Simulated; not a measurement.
Exchange energies: the exact (Fock) value of the Kohn-Sham orbitals and density-functional approximations, in hartree. Species: Mo31+ [Ne] 3s1; Xe3+ [Kr] 4d10 5s2 5p3; Bi [Hg] 6p3. All-electron calculation, non-relativistic Kohn-Sham, PBE, spin-polarised, spherical densities, point nucleus. Program: a radial shooting solver on a logarithmic mesh with Libxc functionals. Every spin shell is full or empty, so the densities are truly spherical. Functionals are evaluated on that one density, not self-consistently.

| functional | Mo31+ | Xe3+ | Bi |
|---|---|---|---|
| exact | -70.0978 | -178.151 | -366.134 |
| LDA | -64.555 | -169.72 | -352.38 |
| B88 | -69.966 | -178.18 | -366.29 |
| PBE | -69.540 | -177.38 | -364.82 |
| PW91 | -69.834 | -178.12 | -366.23 |
| PW86 | -70.171 | -177.73 | -364.60 |
| B86b | -69.970 | -178.11 | -366.06 |
| G96 | -70.113 | -178.77 | -367.77 |
| revTPSS | -69.542 | -176.48 | -362.78 |
| SCAN | -70.240 | -178.41 | -366.27 |
| MS2 | -69.959 | -177.06 | -363.63 |
| TASK | -68.225 | -174.23 | -359.54 |

Cost: 3 timed runs behind this needed 0.15 to 0.46 s of wall time each, on one thread (processor not recorded).
